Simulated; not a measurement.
Ionisation ladder of selenium, from Se I to Se XXII. Each ion is in the ground configuration listed by NIST, and IE = E(next ion) - E(this ion). Method: scalar-relativistic Kohn-Sham, r2SCAN, spin-polarised, spherical densities, finite nucleus; open shells are filled with parallel spins first; meta-GGA in the generalised Kohn-Sham scheme; Fermi nuclear charge, rms radius 4.14 fm; computed with a radial shooting solver on a logarithmic mesh with Libxc functionals.

| species | configuration | IE, Delta-SCF (eV) | -e(HOMO) (eV) | HOMO | <r> HOMO (bohr) | IE, NIST (eV) | kind | error (eV) |
|---|---|---|---|---|---|---|---|---|
| Se I | [Ar] 3d10 4s2 4p4 | 9.285 | 5.573 | 4p down | 2.33 | 9.752 | exp. | -0.467 |
| Se II | [Ar] 3d10 4s2 4p3 | 21.792 | 16.922 | 4p up | 2.09 | 21.20 | exp. | +0.596 |
| Se III | [Ar] 3d10 4s2 4p2 | 31.977 | 26.794 | 4p up | 1.97 | 31.70 | exp. | +0.280 |
| Se IV | [Ar] 3d10 4s2 4p1 | 42.509 | 37.231 | 4p up | 1.87 | 42.947 | exp. | -0.438 |
| Se V | [Ar] 3d10 4s2 | 67.546 | 62.016 | 4s | 1.59 | 68.3 | semi-emp. | -0.754 |
| Se VI | [Ar] 3d10 4s1 | 82.486 | 76.729 | 4s up | 1.54 | 81.83 | exp. | +0.656 |
| Se VII | [Ar] 3d10 | 156.06 | 140.84 | 3d | 0.613 | 155.33 | exp. | +0.7 |
| Se VIII | [Ar] 3d9 | 187.73 | 171.64 | 3d down | 0.593 | 184 | theory | +3.7 |
| Se IX | [Ar] 3d8 | 221.03 | 204.15 | 3d down | 0.575 | 219 | theory | +2.0 |
| Se X | [Ar] 3d7 | 255.80 | 238.22 | 3d down | 0.558 | 255 | theory | +0.8 |
| Se XI | [Ar] 3d6 | 291.87 | 273.68 | 3d down | 0.543 | 291 | theory | +0.9 |
| Se XII | [Ar] 3d5 | 345.09 | 325.13 | 3d up | 0.520 | 343 | theory | +2.2 |
| Se XIII | [Ar] 3d4 | 386.03 | 365.38 | 3d up | 0.508 | 383 | theory | +3.0 |
| Se XIV | [Ar] 3d3 | 428.31 | 407.01 | 3d up | 0.496 | 426 | theory | +2.3 |
| Se XV | [Ar] 3d2 | 471.85 | 449.95 | 3d up | 0.485 | 473 | theory | -1.2 |
| Se XVI | [Ar] 3d1 | 516.48 | 494.07 | 3d up | 0.474 | 517 | theory | -0.5 |
| Se XVII | [Ar] | 655.13 | 634.35 | 3p | 0.504 | 651 | semi-emp. | +4.6 |
| Se XVIII | [Ne] 3s2 3p5 | 696.89 | 676.16 | 3p down | 0.498 | 693 | semi-emp. | +3.5 |
| Se XIX | [Ne] 3s2 3p4 | 738.13 | 717.84 | 3p down | 0.493 | 740 | semi-emp. | -1.7 |
| Se XX | [Ne] 3s2 3p3 | 798.69 | 776.58 | 3p up | 0.484 | 798 | semi-emp. | +0.7 |
| Se XXI | [Ne] 3s2 3p2 | 843.08 | 821.04 | 3p up | 0.479 | 846 | semi-emp. | -2.7 |
| Se XXII | [Ne] 3s2 3p1 | 886.88 | 865.32 | 3p up | 0.473 | 887 | semi-emp. | -0.1 |

Reference values: NIST Atomic Spectra Database (exp. = measured, semi-emp. = semi-empirical, theory = theoretical value adopted there). Errors are taken from the NIST values before rounding. The ionisation energy per charge of the ion left behind rises most, in proportion, at Se VII ([Ar] 3d10), from 13.748 to 22.295 eV. Against the entries that are not theoretical the mean signed error is -0.1 % and the largest -4.8 %. Open shells are spherical and high-spin; term and fine-structure splittings are not resolved.

Time and hardware: 23 timed runs behind this took 0.1 to 3.6 s of wall time each (median 0.12 s), on one thread (processor not recorded).
